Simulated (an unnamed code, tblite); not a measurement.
Cost and result up the ladder for W(CO)6 (WC6O6) (13 atoms). Total charge 0; singlet. Geometry: r2SCAN-D4/def2-SVP.

```xyz
13

W     0.000    0.000    0.000
C    -0.821   -1.233    1.452
O    -1.276   -1.915    2.256
C     0.821    1.233   -1.452
O     1.275    1.917   -2.256
C     1.825   -0.051    0.986
O     2.835   -0.079    1.532
C    -1.823    0.051   -0.988
O    -2.833    0.079   -1.534
C    -0.551    1.667    1.104
O    -0.857    2.590    1.716
C     0.551   -1.668   -1.104
O     0.855   -2.592   -1.714
```

The unnamed code on 4 threads of Intel Xeon 6975P-C on a shared host; xTB runs through tblite. Times are rough, summed over both states, and most runs start from the orbitals of an earlier one. No level here is sound enough to serve as a yardstick. The other state is a triplet at its own geometry.

In the def2 sets W takes a core potential; there is no spin–orbit coupling. The xTB rows come from tblite. Correlated methods freeze 12 core orbitals; core or outer-core shells of W are correlated, in sets that lack core-valence functions. The rows differ in basis, and correlated rows in double-zeta sets carry the largest basis error.

Second-order perturbation terms are unreliable where d shells bring near-degenerate states, and here MP2/def2-SVP lies more than 0.4 eV from the median of the functionals without such a term.

Correlated methods converge slowly with the basis, most of all in double-zeta sets.

xTB has no spin-polarisation term.

```tsv
level	functions	wall time	triplet − singlet (eV)	remarks
GFN1-xTB	57	–	3.22	–
GFN2-xTB	57	–	2.45	–
MP2/def2-SVP	200	16 s	4.40	test for broken spin undecided (singlet)
PBE-D4/def2-TZVP	412	19 s	3.08	–
revPBE-D4/def2-TZVP (with forces)	412	21 s	3.04	–
r2SCAN-D4/def2-TZVP (with forces)	412	32 s	3.09	–
```
